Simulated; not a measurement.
Values are calculated unless marked as measured or tabulated.
Q: The mean radii <r> (bohr) of the occupied orbitals of an atom or ion are listed with their occupations. Level of theory: Dirac Kohn-Sham, relativistic LDA (MacDonald-Vosko exchange, VWN5 correlation), spin-unpolarised, spherical densities, finite nucleus; Fermi nuclear charge, rms radius of each element as measured or else 0.836 A^(1/3) + 0.57 fm (a radial shooting solver on a logarithmic mesh with Libxc functionals).

| orbital | occ. | <r> |
|---|---|---|
| 1s1/2 | 2 | 0.01395 |
| 2s1/2 | 2 | 0.05777 |
| 2p1/2 | 2 | 0.04684 |
| 2p3/2 | 4 | 0.05686 |
| 3s1/2 | 2 | 0.1502 |
| 3p1/2 | 2 | 0.1411 |
| 3p3/2 | 4 | 0.1592 |
| 3d3/2 | 4 | 0.1372 |
| 3d5/2 | 6 | 0.1426 |
| 4s1/2 | 2 | 0.3268 |
| 4p1/2 | 2 | 0.3250 |
| 4p3/2 | 4 | 0.3611 |
| 4d3/2 | 4 | 0.3580 |
| 4d5/2 | 6 | 0.3688 |
| 4f5/2 | 6 | 0.3586 |
| 4f7/2 | 8 | 0.3640 |
| 5s1/2 | 2 | 0.6789 |
| 5p1/2 | 2 | 0.7048 |
| 5p3/2 | 4 | 0.7782 |
| 5d3/2 | 4 | 0.8562 |
| 5d5/2 | 6 | 0.8791 |

Name the element and its charge. Open shells, if any, fill j = l - 1/2 first.

A: Z = 91, protactinium, charge +13: Pa13+ in [Xe] 4f14 5d10. The 1s radius gives Z: for a bare nucleus <r> = (2 gamma + 1)/(2Z) with gamma = sqrt(1 - (Z/c)^2), 0.01371 bohr for Z = 91, and screening makes it slightly larger (0.01395 here). The occupations add up to 78, and the charge is Z minus that.

Cost: the calculation behind this took 0.14 s of wall time on one thread (processor not recorded).
